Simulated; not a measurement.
`[SiH3][C]1([SiH3])[AlH][SiH2]1` + `CSBO` → `CSBO[SiH3]` + `[SiH3][CH]1[AlH][SiH2]1`  (ligand exchange at the Si–C bond)

Computed with an electronic-structure code on PBE0-D4/def2-TZVP structures; ΔE is electronic, products minus reactants. CBS: MP2 limit from def2 TZ/QZ plus the TZ coupled-cluster correction, frozen cores. DFT in def2-TZVPP. HSE06 is defined as in plane-wave codes. One conformer a species, not always the lowest. Close contacts that the SMILES don't draw, and that count in the energies: H···Al 1.88 Å in `[SiH3][C]1([SiH3])[AlH][SiH2]1`; H···Al 1.90 Å in `[SiH3][CH]1[AlH][SiH2]1`.

Question: Is it downhill or uphill in electronic energy at CCSD(T)/CBS, and by how much? (Estimate.)

Answer: The calculation gave: Downhill: ΔE = -47.3 kJ/mol.

Question: What do these levels give: BHLYP-D4, ωB97M-V, PBE-QIDH, HSE06, HF/def2-SVP, MP2/def2-TZVPP? (An estimate is asked.)

Answer: the program gave: BHLYP-D4 -53.7, ωB97M-V -47.8, PBE-QIDH -43.7, HSE06 -43.0, HF/def2-SVP -53.7, MP2/def2-TZVPP -44.4 kJ/mol.

Largest T1 diagnostic among the species: 0.014.

In def2-TZVPP, CCSD(T) changes the Hartree–Fock value by +21.6 kJ/mol (the triples alone add +3.3 kJ/mol) and MP2 changes it by +24.8 kJ/mol. The D4 term adds +7.5 kJ/mol with B3LYP and +4.2 kJ/mol with PBE0; it sums over pairs of atoms, weighted by their polarisabilities, and B3LYP, whose exchange is more repulsive, gets the larger term. At CCSD(T), def2-SVP lies +10.9 kJ/mol from the extrapolated value and def2-TZVPP −0.3 kJ/mol.

B3LYP here is the variant with VWN-RPA as its local correlation; programs differ in this.

Wall-clock times of runs on species here (9 to 14 atoms): CCSD(T)/def2-SVP single point (4 runs), 2.2 to 6 s each; PBE0-D4/def2-TZVPP single point (4 runs), 2.4 to 6.5 s each; PBE0-D4/def2-TZVP relaxation (4 runs), 35 s to 2 min each; CCSD(T)/def2-TZVPP single point (4 runs), 57 s to 11 min each. They ran on 2 to 4 threads of various Arm Neoverse and Intel Xeon processors. The hosts were shared with other jobs. The program was a development build.
